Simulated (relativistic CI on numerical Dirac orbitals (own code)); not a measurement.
One change at a time: Fl⁷⁹⁺

Base calculation: Dirac-Coulomb-Breit CI, KLI orbitals optimised for each configuration, QED by a radiative potential, unscaled Slater integrals.

Configuration list (outside the closed core [Ar] 3d10): 4s2 4p5, 4s2 4p4 4d, 4s 4p6, 4s2 4p4 4f, 4s 4p5 4d, 4s 4p5 4f, 4s2 4p3 4d 4f, 4s 4p4 4d2, 4p6 4d, 4p6 4f, 4s2 4p4 5s, 4s 4p4 4f2, 4s2 4p3 4f 5s, 4s2 4p4 5p, 4p5 4d 4f, 4s 4p4 4d 5s, 4p6 5s, 4s2 4p4 5d, 4s 4p5 5s, 4s2 4p4 5f, 4s2 4p4 5g, 4s 4p5 5p, 4s2 4p4 6s, 4p5 4f 5s, 4s 4p5 5d, 4s2 4p4 6p, 4s 4p4 5s2, 4s2 4p3 4d2, 4s2 4p2 4d3, 4s2 4p2 4d2 4f, 4s 4p3 4d3, 4s 4p3 4d2 4f, 4s2 4p2 4d2 5s, 4p5 4d2, 4p4 4d3, 4p4 4d2 4f, 4p4 4d2 5s, 4s2 4p3 5s2, 4s2 4p2 4d 5s2, 4s2 4p2 4f 5s2, 4s 4p3 4d 5s2, 4s 4p3 4f 5s2, 4p5 4d 5s, 4p4 4d 4f 5s, 4p4 4d 5s2. Double excitations out of closed p, d and f shells are left out; levels of such configurations are missing from the list, as are those of other unlisted configurations, and high levels can miss mixing partners. These lack a partner that the ground configuration has and come out too high: 4s2 4p4 5p, 4s2 4p4 5d, 4s 4p5 5s, 4s2 4p4 5f, 4s2 4p4 5g.

Variants: (1) QED terms removed; (2) only the first 3 configurations. Shifts of the energy above 4s2 4p5 2P°_3/2, in eV, for the lowest level and the first level of each name with at least 55 % of one term (blank where a level changes its place among those of its configuration and J or its character, or is not in the variant):

| Level | Base | Δ(1) | Δ(2) |
| --- | --- | --- | --- |
| 4s2 4p5 2P°_3/2 | 0.00 | 0.00 | 0.00 |
| 4s2 4p4 4d 4F_9/2 | 486.39 | +1.76 | -1.10 |
| 4s2 4p4 4d 2P_1/2 | 495.74 | +1.77 | -0.24 |
| 4s2 4p4 4d 2D_5/2 | 510.81 | +1.76 | -0.38 |
| 4s2 4p4 4f 4G°_11/2 | 902.06 | +2.00 |  |
| 4s2 4p4 4f 2F°_7/2 | 912.19 | +2.05 |  |
| 4s2 4p5 2P°_1/2 | 1042.99 | +0.29 | +1.25 |

At this charge energies of transitions that change n are usually good to better than 1 %, and those within a shell (Δn = 0) to a few per cent.

Ionisation energy from the two ground configurations alone: base 6706.76 eV; QED terms removed 6708.67 eV.

LS names give the leading component of a level, which can be under half, so a name can repeat, a term be missing and a line seem to break the LS rules.

Cost: 3 timed runs behind this needed 0.18 to 26 s of wall time each, on one thread of Intel Xeon Platinum 8259CL (Skylake/Cascade Lake). The hosts were shared with other jobs, which can slow a run.
